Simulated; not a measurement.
Program: an electronic-structure code. Geometries: PBE0-D4/def2-TZVP. ΔE: electronic, gas phase. CBS: MP2 limit from def2 TZ/QZ plus the TZ coupled-cluster correction, frozen cores. DFT in def2-TZVPP. B3LYP here is the variant with VWN-RPA as its local correlation; programs differ in this. HSE06 is defined as in plane-wave codes. For As, Ga outer-core shells are correlated without core-valence functions, which leaves a few kJ/mol of doubt a bond. Scalar relativity is left out up to krypton. One conformer a species, not always the lowest.

`C/C=[CH]\[GaH2]` + `B[AsH]N` → `B[As](N)[GaH2]` + propene  (ligand exchange at a Ga–C bond)

| level | ΔE (kcal/mol) | difference from CCSD(T)/CBS |
| --- | --- | --- |
| LDA (SPW92) | -24.4 | -2.1 |
| PBE-D4 | -24.7 | -2.4 |
| revPBE-D4 | -24.1 | -1.8 |
| BLYP-D4 | -23.4 | -1.1 |
| PBE0-D4 | -23.8 | -1.5 |
| B3LYP-D4 | -22.8 | -0.5 |
| r2SCANh-D4 | -23.6 | -1.3 |
| BHLYP-D4 | -22.0 | 0.3 |
| CAM-B3LYP-D4 | -21.2 | 1.1 |
| ωB97X-V | -20.9 | 1.4 |
| B2PLYP | -22.4 | -0.1 |
| PBE-QIDH | -22.9 | -0.6 |
| PBE | -24.4 | -2.1 |
| revPBE | -24.2 | -1.9 |
| BLYP | -22.9 | -0.6 |
| r2SCAN | -23.8 | -1.5 |
| PBE0 | -23.5 | -1.2 |
| B3LYP | -22.4 | -0.1 |
| r2SCANh | -23.6 | -1.3 |
| r2SCAN0 | -23.3 | -1.0 |
| HSE06 | -23.6 | -1.3 |
| BHLYP | -21.1 | 1.2 |
| CAM-B3LYP | -20.9 | 1.4 |
| LC-ωPBE | -21.1 | 1.2 |
| RPA@PBE/def2-TZVPP | -21.1 | 1.2 |
| HF/def2-SVP | -17.3 | 5.0 |
| MP2/def2-SVP | -22.0 | 0.3 |
| CCSD/def2-SVP | -20.9 | 1.4 |
| CCSD(T)/def2-SVP | -21.7 | 0.6 |
| HF/def2-TZVPP | -18.1 | 4.2 |
| MP2/def2-TZVPP | -23.0 | -0.7 |
| SCS-MP2/def2-TZVPP | -21.7 | 0.6 |
| CCSD/def2-TZVPP | -21.3 | 1.0 |
| CCSD(T)/def2-TZVPP | -22.2 | 0.1 |
| HF/def2-QZVPP | -17.9 | 4.4 |
| MP2/def2-QZVPP | -23.0 | -0.7 |
| SCS-MP2/def2-QZVPP | -21.5 | 0.8 |
| HF/CBS(def2) | -17.8 | 4.5 |
| MP2/CBS(def2) | -23.2 | -0.9 |
| CCSD/CBS(def2) | -21.5 | 0.8 |
| CCSD(T)/CBS | -22.3 | 0 |

Largest T1 diagnostic among the species: 0.016.

In def2-TZVPP, CCSD(T) changes the Hartree–Fock value by −4.1 kcal/mol (the triples alone add −0.9 kcal/mol) and MP2 changes it by −4.9 kcal/mol. From PBE to PBE0 (25 % exact exchange), in def2-TZVPP and without D4, ΔE moves by +0.9 kcal/mol. Leaving LDA and LC-ωPBE aside and taking each functional with its dispersion term where it has one, the values spread over 3.9 kcal/mol, from PBE-D4 to ωB97X-V.

CCSD(T)/CBS has its own doubt, a few kJ/mol and more with outer-core shells, so smaller differences from it don't rank the levels.

Wall-clock times of runs on species here (8 to 11 atoms): BLYP-D4/def2-TZVPP single point (4 runs), 0.85 to 2.3 s each; PBE0-D4/def2-TZVPP single point (4 runs), 1.2 to 3.7 s each; CAM-B3LYP-D4/def2-TZVPP single point (4 runs), 1.4 to 4.6 s each; CCSD(T)/def2-SVP single point (4 runs), 0.85 to 12 s each; MP2/def2-QZVPP single point (4 runs), 7.5 to 27 s each; PBE0-D4/def2-TZVP vibrational analysis (4 runs), 38 s to 2.7 min each. They ran on 2 to 4 threads of Arm Neoverse V2 or Intel Xeon 6975P-C (where recorded). Some hosts were shared with other jobs. The program was a development build.
